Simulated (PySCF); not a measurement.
Two-component Hartree-Fock for Ra⁵⁷⁺ (radium, charge +57)

Start: [Ar] 3d10 4s2 4p1; 4p3/2 filled at m_j = +3/2. Calculated with PySCF 2.14 in an uncontracted even-tempered set (16 s from 9.6 bohr⁻², ratio 2.8; 14 p from 12 bohr⁻², ratio 2.8; 8 d from 22 bohr⁻², ratio 2.8; 4 f from 51 bohr⁻², ratio 3): generalised Hartree-Fock with the X2C-1e Hamiltonian and a Gaussian nucleus; one run each with spin-orbit coupling (SO) screened by Boettger's factors, then bare. This is a chosen level, not necessarily the ground level.

```
spinor shell  electrons  ε, screened SO (eV)  ε, bare SO (eV)  weight of nominal j (bare SO)  rms radius, bare SO (bohr)
       1s1/2          2            -107861.9        -107858.8                          1.000                      0.0163
       2s1/2          2             -22676.4         -22675.4                          1.000                      0.0659
       2p1/2          2             -21944.8         -22013.0                          1.000                      0.0553
       2p3/2          4             -18853.8         -18835.6                          1.000                      0.0645
       3s1/2          2              -8007.3          -8007.0                          1.000                       0.166
       3p1/2          2              -7685.9          -7701.9                          1.000                       0.158
       3p3/2          4              -6942.4          -6938.0                          1.000                       0.174
       3d3/2          4              -6453.0          -6465.6                          1.000                       0.150
       3d5/2          6              -6297.7          -6290.0                          1.000                       0.155
       4s1/2          2              -3866.8          -3866.8                          1.000                       0.344
       4p3/2          1              -3504.7          -3503.2                          1.000                       0.352
```

| quantity | screened SO | bare SO |
| --- | --- | --- |
| E (hartree) | -22372.11221 | -22375.36725 |
| M_J | 3/2 | 3/2 |
| ⟨J²⟩ | 3.750 | 3.750 |
| ⟨L²⟩ | 2.129 | 2.138 |
| ⟨S²⟩ | 0.879 | 0.888 |

Each row is a mean over spinors that exchange with the open shell spreads, by up to 16.437 eV (4s1/2).

Breit and QED terms are absent; they matter most for the inner s and p1/2 levels.

Densities and radii are taken from the X2C orbitals without a picture-change correction, which distorts them close to the nucleus.
